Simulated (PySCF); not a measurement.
# Static response to an electric field

Ga(NCMe)F3, C2H3F3GaN.
Cartesian coordinates in Å at the PBE0-D3(BJ)/def2-SVP level; atoms count from 1:
```
atom  x, y, z in Å
Ga1   -0.0113   -0.0141   -2.4036
N2     0.0355   -0.0038   -0.3472
C3     0.0353   -0.0039    0.8024
C4     0.0319   -0.0020    2.2462
H5    -1.0043   -0.0556    2.6099
H6     0.5001    0.9218    2.6149
H7     0.5941   -0.8704    2.6180
F8     1.7018   -0.0194   -2.7589
F9    -0.8772    1.4781   -2.6977
F10   -0.8812   -1.5073   -2.6796
```

Level: PBE0/def2-SVPD (PySCF), static field, nuclei fixed, core orbitals frozen in the response. The polarisability tensor in these axes (au):

```
x   45.14  0.00  0.09
y    0.00 45.17  0.03
z    0.09  0.03 69.74
```

Problem. What are the eigenvalues, a third of the trace, and Δα (Δα² = ½Σ(αi − αj)² over the three pairs)?

Solution. Principal values 45.14, 45.17 and 69.74 au; mean 53.35 au = 7.91 Å³ = 8.80 × 10⁻⁴⁰ C²·m²/J; Δα = 24.59 au (46 % of the mean).

Problem. What is the dipole moment, and where does it point?

Solution. (0.10, 0.03, 9.99) D, 9.99 D in size, pointing from the negative to the positive side. Measured along this direction, the outermost atoms are F8, F9 and F10 at the negative end and H6, H7 and H5 at the positive end.

Problem. What are the principal values of the traceless quadrupole moment, Θ = ½Σq(3rr − r²1), about the centre of nuclear charge?

Solution. -16.25, -16.20, 32.45 D·Å. The values depend on the origin, since the dipole doesn't vanish. The electronic extent ⟨r²⟩ about the same centre is 1255 bohr², a root-mean-square distance of 2.10 Å for the 80 electrons.

Problem. Find the Langevin capture rate constant for O2+ (31.990 u) meeting this molecule (166.947 u), k = 2.342 × 10⁻⁹ cm³/s × √(α in Å³ / reduced mass in u).

Solution. The reduced mass is 26.85 u, so k = 1.27 × 10⁻⁹ cm³/s. The formula leaves out the permanent dipole, which adds to the capture rate.

Problem. What depolarisation ratio follows for Rayleigh scattering of linearly polarised light, taking the static tensor?

Solution. ρ = 3Δα²/(45ᾱ² + 4Δα²) = 1814.1/(128081 + 2418.8) = 0.0139.

Problem. Estimate the molar refractivity from the static electronic polarisability.

Solution. Lorentz–Lorenz: R = (4π/3)N_A α = 2.5225 cm³/(mol·Å³) × 7.91 Å³ = 19.9 cm³/mol, in the limit of long wavelengths.

Problem. What would n − 1 = 2πNα be for an ideal gas of these molecules at 298.15 K and 1 atm, electronic part alone?

Solution. N = p/kT = 2.4615 × 10¹⁹ cm⁻³, so n − 1 = 2π × N × 7.91 × 10⁻²⁴ cm³ = 1223 × 10⁻⁶ at long wavelengths, for an ideal gas.

Geometry: PBE0-D3(BJ)/def2-SVP; no solvent, vibrations or thermal averaging. The calculation is non-relativistic, for gallium too.

Time and hardware: the TDDFT PBE0/def2-SVPD run behind this (10 atoms in its input) took 4.5 min (wall time) on one thread of Arm Neoverse V1, with a peak memory of 0.95 GiB. The host was shared with other jobs, which can slow a run.
